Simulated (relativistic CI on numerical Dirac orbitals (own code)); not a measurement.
## Inner-shell lines of Cf LXIII

These numbers are calculated, not measured: Dirac-Coulomb-Breit CI, orbitals from a KLI potential per configuration, model QED (radiative potential, 1s self-energy scaled to tabulated hydrogen-like ionisation energies), valence Slater integrals scaled by 0.85 (own radial code, finite nucleus).

Configurations in the expansion (outside the closed core [Ar] 4s2 4p6): 3d10, 3d9.4f, 3d9.5p, 3d9.5f. Levels of other configurations are missing.

The table holds the strongest lines. The upper levels have an inner-shell vacancy. Auger decay, open to those above the ionisation limit, is not computed, and radiative decays to configurations outside the model are missing too. Absolute energies can be off by a few tenths of a per cent, and at this charge the scaling can make term splittings too narrow, so close lines can change order. LS names give the leading component, which can be well under half, for lower levels too. Brackets number the levels in order of energy.

| E (eV) | Upper | Lower | A (s⁻¹) | gA (s⁻¹) |
| --- | --- | --- | --- | --- |
| 4116.1 | 3d9.4f 3P°_1 [3] | 3d10 1S_0 [1] | 2.44e+12 | 7.33e+12 |
| 4176.8 | 3d9.4f 1P°_1 [13] | 3d10 1S_0 [1] | 9.46e+14 | 2.84e+15 |
| 4393.7 | 3d9.4f 1P°_1 [18] | 3d10 1S_0 [1] | 1.13e+15 | 3.40e+15 |
| 5237.5 | 3d9.5p 1P°_1 [26] | 3d10 1S_0 [1] | 1.20e+13 | 3.61e+13 |
| 5292.3 | 3d9.5p 3D°_1 [29] | 3d10 1S_0 [1] | 1.29e+13 | 3.87e+13 |
| 5485.2 | 3d9.5p 3P°_1 [31] | 3d10 1S_0 [1] | 1.92e+12 | 5.76e+12 |
| 5526.6 | 3d9.5f 3P°_1 [35] | 3d10 1S_0 [1] | 1.50e+12 | 4.51e+12 |
| 5553.9 | 3d9.5f 1P°_1 [45] | 3d10 1S_0 [1] | 4.80e+14 | 1.44e+15 |
| 5786.0 | 3d9.5f 1P°_1 [49] | 3d10 1S_0 [1] | 4.18e+14 | 1.25e+15 |

Timing: the calculation behind this needed 0.35 s of wall time on one thread (processor not recorded).
